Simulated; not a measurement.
Calculated with an electronic-structure code (gas phase, PBE0-D4/def2-TZVP geometries, no zero-point term in ΔE). CCSD(T)/CBS is the MP2 limit (def2-TZVPP, def2-QZVPP) plus CCSD(T) − MP2 in def2-TZVPP, frozen cores. This one scheme is used for every species. For Ge outer-core shells are correlated without core-valence functions, which leaves a few kJ/mol of doubt a bond. Scalar relativity is left out up to krypton. Each species was taken in one conformer, which may not be the lowest.

`Cl[CH2][GeH3]` + `O=CO` → `O=C(O)[CH2][GeH3]` + HCl  (formal exchange of groups at a C–Cl bond)

| species | HF/def2-QZVPP energy (Eh) |
| --- | --- |
| `Cl[CH2][GeH3]` | -2575.71804 |
| `O=CO` | -188.85970 |
| `O=C(O)[CH2][GeH3]` | -2304.48910 |
| HCl | -460.11222 |

Problem. Work out ΔE.

Solution. ΔE = (-2304.48910) + (-460.11222) − (-2575.71804) − (-188.85970) = -0.02358 Eh = -14.8 kcal/mol. CCSD(T)/CBS gives -15.6 kcal/mol.

Largest T1 diagnostic among the species: 0.016.

The D4 term adds −1.0 kcal/mol with B3LYP and −0.6 kcal/mol with PBE0; it sums over pairs of atoms, weighted by their polarisabilities, and B3LYP, whose exchange is more repulsive, gets the larger term. From PBE to PBE0 (25 % exact exchange), in def2-TZVPP and without D4, ΔE moves by −1.2 kcal/mol. In def2-TZVPP, CCSD(T) changes the Hartree–Fock value by −1.2 kcal/mol (the triples alone add +0.1 kcal/mol) and MP2 changes it by −1.4 kcal/mol.

B3LYP here is the variant with VWN-RPA as its local correlation; programs differ in this.

Wall-clock times of runs on species here (2 to 11 atoms): PBE0-D4/def2-TZVPP single point (4 runs), 0.2 to 3.2 s each on 2 to 4 threads; CCSD(T)/def2-QZVPP single point (2 runs), 0.95 s to 8 min each on 2 threads. They ran on various AMD EPYC and Arm Neoverse processors (where recorded). Some hosts were shared with other jobs. The program was a development build.
